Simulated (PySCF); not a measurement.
H6PSi2 (SMILES [SiH3][P][SiH3]), doublet, at a GFN2-xTB geometry; MP2/STO-3G in PySCF.

A correct input:

The PySCF input:
```python
from pyscf import gto, scf, mp

mol = gto.M(
    atom='''
Si    1.71516953   -0.02407226    0.40586516
P    -0.01171265   -0.32688551   -0.96401839
Si   -1.70604912    0.27861140    0.34479646
H     2.90877293   -0.43611419   -0.32837985
H     1.82873691    1.38396675    0.79412636
H     1.57325971   -0.83041285    1.62069765
H    -1.80072187   -0.60210178    1.51167243
H    -2.91838096    0.16796599   -0.46241631
H    -1.54366261    1.65643084    0.81531288
''',
    basis='sto-3g',
    spin=1,
    verbose=4,
)

mf = scf.UHF(mol)
mf.kernel()

pt = mp.MP2(mf)
pt.kernel()
print('E(MP2) = %.10f' % pt.e_tot)
mf.analyze()
```

It converges to -911.71684 Eh.

Edit:
```diff
+H    -2.91838096    0.16796599   -0.46241631
```

Question: What does the program do after this edit?

Answer: The line of atom 8 was pasted twice. The program stops before any SCF cycle: `RuntimeError: Electron number 50 and spin 1 are not consistent`.

Edit:
```diff
-H    -1.54366261    1.65643084    0.81531288
 ''',
```

Question: What does the program do after this edit?

Answer: The line of atom 9 (H) was lost. The program stops before any SCF cycle: `RuntimeError: Electron number 48 and spin 1 are not consistent`.

Edit:
```diff
     spin=1,
+    charge=1,
 )
```

Question: What happens when this is run?

Answer: The charge was typed as 1. The program stops before any SCF cycle: `RuntimeError: Electron number 48 and spin 1 are not consistent`.

Edit:
```diff
     spin=1,
+    max_memory=4,
 )
```

Question: What happens when this is run?

Answer: max_memory was typed in GB, but PySCF reads MB. The program accepts it and gives the same energy as the correct input, -911.71684 Eh, so here the slip does no harm.
